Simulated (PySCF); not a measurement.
**Electric field gradients and quadrupole coupling constants**

W(NEt)Me4, C₆H₁₇NW (singlet state).
Geometry (PBE0-D3(BJ)/def2-SVP, Å), atoms numbered from 1 in this order:
```xyz
25
C6H17NW angstrom
W      0.0206   -0.0101   -0.6120
N     -0.0850    0.0642    1.1130
C     -0.1563    0.1375    2.5291
C      0.8175   -0.8170    3.2056
H      0.0507    1.1759    2.8458
H     -1.1895   -0.0877    2.8495
H      0.7350   -0.7388    4.3000
H      0.6075   -1.8570    2.9145
H      1.8538   -0.5839    2.9196
C      1.9816    0.3621   -1.3929
H      2.5343   -0.5813   -1.1981
H      2.5496    1.1747   -0.9174
H      1.9724    0.5369   -2.4829
C     -0.2387    2.0880   -1.1594
H      0.6474    2.6550   -0.8312
H     -1.1333    2.5666   -0.7411
H     -0.2993    2.1602   -2.2597
C     -2.0758    0.1767   -1.2220
H     -2.1063    0.2493   -2.3238
H     -2.5896    1.0570   -0.8148
H     -2.6384   -0.7235   -0.9295
C     -0.3405   -1.9808   -1.3589
H      0.6262   -2.4921   -1.1595
H     -0.5281   -2.0040   -2.4458
H     -1.1257   -2.5642   -0.8577
```

Field gradients from the PBE0/pcSseg-1 (def2-TZVP on W) density (PySCF, non-relativistic but for the core potentials past Kr), principal values in atomic units, ordered |Vxx| ≤ |Vyy| ≤ |Vzz|:

```json
{"atom": "N2", "Vxx": "0.0202", "Vyy": "0.1980", "Vzz": "-0.2182"}
```

Find the asymmetry η = (Vxx − Vyy)/Vzz and the couplings χ = eQV/h (234.96 MHz × Q in barn × V in au), with Q(14N) = 0.02044 b.

| atom | environment | nucleus | η | χzz (MHz) | χxx (MHz) | χyy (MHz) |
| --- | --- | --- | --- | --- | --- | --- |
| N2 | nitrogen bonded to C and W | 14N | 0.81 | -1.048 | 0.097 | 0.951 |

What is Vzz at N2 in SI units (1 au = 9.71736 × 10²¹ V/m²)?

-0.2182 au = -2.120 × 10²¹ V/m².

Were the hydrogens deuterons (Q(2H) = 0.00286 b), χzz would run from 186 kHz (H5 and H6) to 205 kHz (H16, H25, H20 and H12).

Geometry: PBE0-D3(BJ)/def2-SVP; no solvent, vibrations or thermal averaging. Atoms past krypton carry effective core potentials; spin–orbit coupling is left out. A larger basis could move these couplings by a tenth or more.

Run time: the PBE0/pcSseg-1 W:def2-TZVP NMR shielding run behind this (25 atoms in its input) took 89 s (wall time) on one thread of Arm Neoverse V1, with a peak memory of 1.4 GiB. The host was shared with other jobs.
